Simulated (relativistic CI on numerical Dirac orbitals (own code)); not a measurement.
# One change at a time: No

Base calculation: Dirac-Coulomb-Breit CI, KLI orbitals optimised for each configuration, model QED (radiative potential, 1s self-energy scaled to tabulated hydrogen-like ionisation energies), valence Slater integrals scaled by 0.85, P86 correlation energy added to each configuration.

Configurations in the expansion (outside the closed core [Rn] 5f14): 7s2, 7s 7p, 7p2, 7s 7d, 6d2, 7s 6d, 7s 8s, 7s 8p, 7s 9s, 7s 6f, 6d 7p, 7s 9p, 7s 8d, 7s 10s, 7s 7f, 7s 5g, 7s 10p, 7s 9d, 7s 10d, 7d2, 6d 7d. Levels of other configurations are missing.

The lowest level and the first level of each name with at least 55 % of one term (blank where a level has no safe partner in the second run):

```
      Level  Base (cm⁻¹)  Shift (cm⁻¹)
   7s2 1S_0          0.0           0.0
7s 7p 3P°_0      16435.4         +86.2
7s 7p 3P°_1      18028.1         -40.1
7s 7p 3P°_2      21803.7        -227.3
7s 7p 1P°_1      27264.6        -803.7
 7s 6d 3D_1      27711.6        -285.3
 7s 6d 3D_2      27755.3        -305.6
 7s 6d 3D_3      27858.1        -327.0
 7s 6d 1D_2      30521.3        -408.4
 7s 8s 3S_1      32980.2        -436.2
 7s 8s 1S_0      34461.9        -592.7
7s 8p 3P°_0      38596.8        -471.7
7s 8p 3P°_1      38785.2        -471.3
7s 8p 3P°_2      39491.5        -434.2
```

Correlation outside the listed configurations is missing or only estimated: errors of thousands of cm⁻¹ between configurations and terms are usual at this charge. Rates and lifetimes follow the computed energies and can be off by large factors. The fine structure of a lone outer electron comes out too small, for d and f at times inverted, and misplaced configurations move strength between like terms.

Q: One thing was changed in a second run, which moved the levels as shown. Which?
A. Breit term removed
B. valence Slater integrals scaled by 0.75
C. one mean potential for all configurations
D. non-relativistic limit
E. no correlation estimate
F. configuration mixing switched off
G. QED terms removed

A: B. Valence Slater integrals scaled by 0.75. Scaling acts on the splittings between terms and on the mixing, and leaves the fine structure of pure LS terms nearly alone; in jj coupling it moves the levels of one term differently.

Two timed runs behind this took 3.2 s of wall time each, on one thread (processor not recorded).
